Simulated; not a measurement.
Results of a calculation; reference values are marked as such.
Neutral oganesson, configuration [Rn] 5f14 6d10 7s2 7p6 (a chosen configuration; the ground configuration is not known). Level of theory: scalar-relativistic Kohn-Sham, PBEsol, spin-polarised, spherical densities, point nucleus (a radial shooting solver on a logarithmic mesh with Libxc functionals).

Normalised radial functions P(r) = r R(r), r in bohr:

r,6p,7p
0.0005825,0.0039,0.0013
0.0009413,0.0079,0.0027
0.001509,0.0159,0.0053
0.002419,0.0314,0.0105
0.003879,0.0604,0.0202
0.006219,0.1110,0.0371
0.00997,0.1862,0.0622
0.01598,0.2623,0.0876
0.02583,0.2480,0.0827
0.04141,0.0110,0.0034
0.06639,-0.3347,-0.1118
0.1064,-0.1579,-0.0515
0.1706,0.4773,0.1594
0.2736,-0.0854,-0.0357
0.4386,-0.6313,-0.1943
0.7088,0.8195,0.2947
1.136,1.0651,0.0655
1.822,0.2644,-0.6146
2.921,0.0144,-0.6090
4.682,0.0001,-0.2309
7.507,0.0000,-0.0336

6p: eigenvalue -111.77 eV, 4 radial nodes at r = 0.0420, 0.119, 0.264, 0.558 bohr, <r> = 1.00 bohr, 90 % of the charge inside 1.41 bohr. 7p: eigenvalue -7.127 eV, 5 radial nodes at r = 0.0420, 0.119, 0.262, 0.540, 1.18 bohr, <r> = 2.70 bohr, 90 % of the charge inside 3.98 bohr.

Cost: the run behind this took 0.47 s (wall time) on one thread (processor not recorded).
